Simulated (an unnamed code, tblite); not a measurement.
Forces on Ru(fmdH)3 (C3H9N6Ru) at its PBE0-D4/def2-SVP geometry. Total charge 0; doublet.

In the def2 sets Ru takes a core potential; there is no spin–orbit coupling. The xTB rows come from tblite.

GFN1-xTB (tblite), largest force 0.45 eV/Å:

```xyz
19
positions Å, forces eV/Å
Ru    0.000    0.000    0.001    0.001    0.001   -0.002
N     1.575   -1.139   -0.717   -0.406    0.061    0.189
C     1.945   -1.522    0.487    0.019   -0.013    0.004
N     1.155   -0.998    1.401   -0.081    0.319   -0.311
H     1.935   -1.598   -1.543    0.205   -0.026    0.186
H     2.800   -2.189    0.701   -0.211    0.163   -0.052
H     1.408   -1.017    2.381    0.121   -0.227   -0.103
N    -1.103    0.504   -1.679    0.057   -0.090    0.441
C    -1.715   -0.661   -1.719   -0.018   -0.005   -0.015
N    -1.306   -1.432   -0.734    0.375    0.257   -0.009
H    -1.435    1.286   -2.228   -0.073   -0.223   -0.151
H    -2.468   -0.951   -2.474    0.186    0.070    0.185
H    -1.512   -2.422   -0.727   -0.215    0.110   -0.138
N     0.865    1.776    0.624   -0.170   -0.416    0.062
C    -0.230    2.183    1.231   -0.001    0.022    0.010
N    -1.187    1.289    1.106    0.228   -0.134   -0.370
H     1.752    2.234    0.786   -0.187    0.202    0.036
H    -0.331    3.142    1.771    0.025   -0.236   -0.132
H    -2.147    1.517    1.330    0.148    0.165    0.169
```

GFN2-xTB (tblite), largest force 0.48 eV/Å:

```
Ru 0.001 0.000 -0.001
N -0.190 -0.107 0.212
C -0.367 0.289 -0.092
N 0.126 0.157 -0.229
H 0.251 -0.070 0.040
H -0.226 0.175 -0.056
H 0.126 -0.225 0.056
N -0.128 -0.134 0.242
C 0.322 0.125 0.326
N 0.187 0.159 -0.185
H -0.094 -0.087 -0.232
H 0.199 0.076 0.199
H -0.241 -0.043 -0.102
N -0.166 -0.173 0.191
C 0.044 -0.412 -0.234
N 0.174 0.098 -0.231
H -0.039 0.259 0.032
H 0.027 -0.254 -0.141
H -0.007 0.166 0.207
```

PBE-D4/def2-TZVP (unnamed code), largest force 0.99 eV/Å:

```
Ru 0.001 0.000 -0.001
N -0.229 0.322 -0.274
C 0.764 -0.596 0.191
N -0.428 0.191 0.109
H 0.045 -0.079 -0.138
H -0.038 0.028 -0.009
H 0.043 0.012 0.161
N 0.382 0.257 0.145
C -0.676 -0.259 -0.674
N 0.200 -0.032 0.437
H -0.058 0.135 -0.078
H 0.034 0.012 0.032
H -0.021 -0.167 0.000
N 0.200 -0.280 -0.336
C -0.089 0.859 0.483
N -0.123 -0.461 -0.080
H 0.150 0.063 0.032
H 0.004 -0.042 -0.022
H -0.162 0.037 0.023
```

Wall-clock times with 19 atoms in the input: PBE-D4/def2-TZVP single point in the unnamed code, 15 s on 4 threads, on Arm Neoverse V1. The hosts were shared with other jobs. The unnamed code was a development build.
